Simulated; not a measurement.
CoCp(CO)2 (C7H5CoO2), 15 atoms. Hardware: 4 threads of Arm Neoverse V2 on a shared host.

Correlated methods freeze 14 core orbitals; core or outer-core shells of Co are correlated, in sets that lack core-valence functions.

**Question.** How many basis functions does each of these runs have, and roughly what does it cost? PBE0-D4/def2-SVP, charge -1 doublet at the geometry of the charge 0 singlet, energy; PBE-QIDH/def2-TZVP, charge 0 singlet, energy, from earlier orbitals; PBE0-D4/def2-TZVPD, charge 0 singlet, energy, from earlier orbitals; r2SCAN-D4/def2-TZVP, charge 0 unrestricted singlet, energy, from earlier orbitals; PBE-D4/def2-TZVP, charge 0 triplet, energy, from earlier orbitals; PBE-D4/def2-TZVPD, charge 0 singlet, energy, from earlier orbitals; PBE0-D4/def2-TZVP, charge 0 triplet, energy, from earlier orbitals; PBE-D4/def2-SVP, charge -1 doublet at the geometry of the charge 0 singlet, energy, from earlier orbitals; r2SCAN-D4/def2-TZVP, charge 0 singlet, energy, from earlier orbitals; PBE-D4/def2-TZVP, charge 0 singlet, energy, from earlier orbitals; PBE-D4/def2-SVP, charge 0 singlet, relaxation, 6 steps; PBE0-D4/def2-TZVP, charge 0 unrestricted singlet, energy, from earlier orbitals.

**Answer.** Other jobs shared the machine, so times can vary by a factor of up to 3. A dash marks memory too small to be measured apart from the calling script's.

```
                                                                                                      run  functions  fitting or Cholesky vectors  wall time  peak host memory (GiB)
                                        PBE-D4/def2-TZVP, charge 0 singlet, energy, from earlier orbitals        354                         2236      6.5 s                    0.75
PBE-D4/def2-SVP, charge -1 doublet at the geometry of the charge 0 singlet, energy, from earlier orbitals        182                         2068      6.5 s                       –
                      PBE0-D4/def2-SVP, charge -1 doublet at the geometry of the charge 0 singlet, energy        182                         1861       11 s                    0.94
                                       PBE-D4/def2-TZVPD, charge 0 singlet, energy, from earlier orbitals        432                         2304       13 s                     1.1
                                     r2SCAN-D4/def2-TZVP, charge 0 singlet, energy, from earlier orbitals        354                         2236       13 s                     0.8
                                        PBE-D4/def2-TZVP, charge 0 triplet, energy, from earlier orbitals        354                         2236       15 s                    0.84
                                                   PBE-D4/def2-SVP, charge 0 singlet, relaxation, 6 steps        182                         2068       15 s                       –
                                      PBE0-D4/def2-TZVPD, charge 0 singlet, energy, from earlier orbitals        432                         2406       26 s                       2
                                      PBE-QIDH/def2-TZVP, charge 0 singlet, energy, from earlier orbitals        354                         2494       28 s                     1.7
                          PBE0-D4/def2-TZVP, charge 0 unrestricted singlet, energy, from earlier orbitals        354                         2494       28 s                       2
                        r2SCAN-D4/def2-TZVP, charge 0 unrestricted singlet, energy, from earlier orbitals        354                         2236       31 s                    0.97
                                       PBE0-D4/def2-TZVP, charge 0 triplet, energy, from earlier orbitals        354                         2495       32 s                       2
```
